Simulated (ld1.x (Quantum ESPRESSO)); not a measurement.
## Pseudopotential generation for Ru (Z = 44): TM, PBE, scalar-relativistic.

The input file (ld1.x (Quantum ESPRESSO) 7.5):

```
&input
   title='Ru', zed=44., rel=1, dft='PBE', iswitch=3,
   config='[Kr] 4d7 5s1 5p0',
   nld=3, rlderiv=2.25, eminld=-8.0, emaxld=5.0, deld=0.04
 /
 &inputp
   pseudotype=2, tm=.true., lloc=0,
   nlcc=.true., new_core_ps=.true., rcore=1.00,
   file_pseudopw='Ru.UPF', file_wfcaegen='ae.wfc', file_wfcncgen='nc.wfc', file_beta='beta', file_chi='chi'
 /
3
4P  2  1   6.00   0.00  1.75  1.75  0.0
4D  3  2   7.00   0.00  2.05  2.05  0.0
4S  1  0   2.00   0.00  1.15  1.15  0.0
 &test
   configts(1)='4s2 4p6 4d7 5s1 5p0'
 /
```

Command:

```bash
ld1.x < Ru.in > Ru.out
```

Resulting log (shortened: banner, matrices, multipoles, cross overlaps and the repeated all-electron block are left out):

```
Program LD1 v.7.5
     --------------------------- All-electron run ----------------------------

     Ru
     scalar relativistic calculation

     atomic number is 44.00
     dft =PBE   lsd =0 sic =0 latt =0  beta=0.20 tr2=1.0E-14
     Exchange-correlation= PBE
                           (   1   4   3   4   0   0   0)
     mesh =1233 r(mesh) = 101.06970 a.u. xmin = -7.00 dx = 0.01250
     1 Ry =  13.60569312 eV, c = 137.03599908

     n l     nl                  e(Ry)          e(Ha)          e(eV)
     1 0     1S 1( 2.00)     -1612.3846      -806.1923    -21937.6096
     2 0     2S 1( 2.00)      -231.8268      -115.9134     -3154.1644
     2 1     2P 1( 6.00)      -207.6229      -103.8115     -2824.8535
     3 0     3S 1( 2.00)       -40.8245       -20.4122      -555.4456
     3 1     3P 1( 6.00)       -32.8704       -16.4352      -447.2241
     4 0     4S 1( 2.00)        -5.6131        -2.8066       -76.3706
     4 1     4P 1( 6.00)        -3.4115        -1.7057       -46.4157
     3 2     3D 1(10.00)       -20.0737       -10.0369      -273.1169
     4 2     4D 1( 7.00)        -0.3823        -0.1912        -5.2021
     5 0     5S 1( 1.00)        -0.3116        -0.1558        -4.2393
     5 1     5P 1( 0.00)        -0.0671        -0.0335        -0.9124

     final scf error:  6.1E-15 reached in  31 iterations

     Etot =   -9061.510603 Ry,   -4530.755302 Ha, -123288.132501 eV

     Ekin =    9370.519994 Ry,    4685.259997 Ha,  127492.419439 eV
     Encl =  -21859.366718 Ry,  -10929.683359 Ha, -297411.835423 eV
     Eh   =    3694.086781 Ry,    1847.043390 Ha,   50260.611109 eV
     Exc  =    -266.750660 Ry,    -133.375330 Ha,   -3629.327625 eV

     normalization and overlap integrals

     s(1S/1S) =  1.000000  <r> =   0.0334  <r2> =    0.0015  r(max) =   0.0216
     s(2S/2S) =  1.000000  <r> =   0.1457  <r2> =    0.0250  r(max) =   0.1229
     s(2P/2P) =  1.000000  <r> =   0.1270  <r2> =    0.0197  r(max) =   0.0981
     s(3S/3S) =  1.000000  <r> =   0.4027  <r2> =    0.1856  r(max) =   0.3600
     s(3P/3P) =  1.000000  <r> =   0.4030  <r2> =    0.1888  r(max) =   0.3555
     s(4S/4S) =  1.000000  <r> =   1.0189  <r2> =    1.1771  r(max) =   0.9193
     s(4P/4P) =  1.000000  <r> =   1.1285  <r2> =    1.4617  r(max) =   0.9785
     s(3D/3D) =  1.000000  <r> =   0.3841  <r2> =    0.1767  r(max) =   0.3022
     s(4D/4D) =  1.000000  <r> =   1.7020  <r2> =    3.6414  r(max) =   1.2102
     s(5S/5S) =  1.000000  <r> =   3.3894  <r2> =   13.3290  r(max) =   2.7273
     s(5P/5P) =  1.000000  <r> =   5.3169  <r2> =   33.9885  r(max) =   3.9682

     ------------------------ End of All-electron run ------------------------

     --------------------- Generating NC pseudopotential ---------------------

      Generating local pot.: lloc=0, matching radius rcloc =   1.1500

      Computing core charge for nlcc:

       r > 1.00 : true rho core
      Core charge pseudized with two Bessel functions
      Integrated core pseudo-charge :   4.48

      Wfc   4P  rcut= 1.761  Using Troullier-Martins method

      Wfc   4D  rcut= 2.046  Using Troullier-Martins method

     ------------------- End of pseudopotential generation -------------------

     Computing logarithmic derivative in   2.24696
     Computing logarithmic derivative in   2.24696
     Computing the partial wave expansion
       no projector for channel:   0
     R is outside the sphere for l=    1 j= 0.00
     R is outside the sphere for l=    2 j= 0.00

     ---------------------- Testing the pseudopotential ----------------------

     Ru
     scalar relativistic calculation

     atomic number is 44.00   valence charge is 16.00
     dft =PBE   lsd =0 sic =0 latt =0  beta=0.20 tr2=1.0E-14
     mesh =1233 r(mesh) = 101.06970 xmin = -7.00 dx = 0.01250

     n l     nl             e AE (Ry)        e PS (Ry)    De AE-PS (Ry)
     1 0     4S   1( 2.00)       -5.61314       -5.61321        0.00007
     2 1     4P   1( 6.00)       -3.41149       -3.41149        0.00000
     3 2     4D   1( 7.00)       -0.38235       -0.38235        0.00000
     2 0     5S   1( 1.00)       -0.31159       -0.31909        0.00751  !
     3 1     5P   1( 0.00)       -0.06706       -0.07134        0.00428

     eps = 5.9E-15  iter = 13

     Etot =   -9061.510603 Ry,   -4530.755302 Ha, -123288.132501 eV
     Etotps =  -197.251508 Ry,     -98.625754 Ha,   -2683.743491 eV

     Ekin =      65.239959 Ry,      32.619980 Ha,     887.634863 eV
     Encl =    -388.571852 Ry,    -194.285926 Ha,   -5286.789372 eV
     Ehrt =     160.553830 Ry,      80.276915 Ha,    2184.446145 eV
     Ecxc =     -29.286969 Ry,     -14.643484 Ha,    -398.469508 eV
     (Ecc =      -7.272147 Ry,      -3.636074 Ha,     -98.942602 eV)
     Epseu=      -5.186477 Ry,      -2.593239 Ha,     -70.565619 eV

     ---------------------- End of pseudopotential test ----------------------
```

ld1.x takes every shell without a wave as core, so the model core holds the 5s electrons as well and exchange and correlation see them twice. This cancels in the reference configuration, but the file is broken for other ones, and its errors say nothing about a proper core correction.

Generation and configuration tests took about 2 s on one core of a shared server CPU.
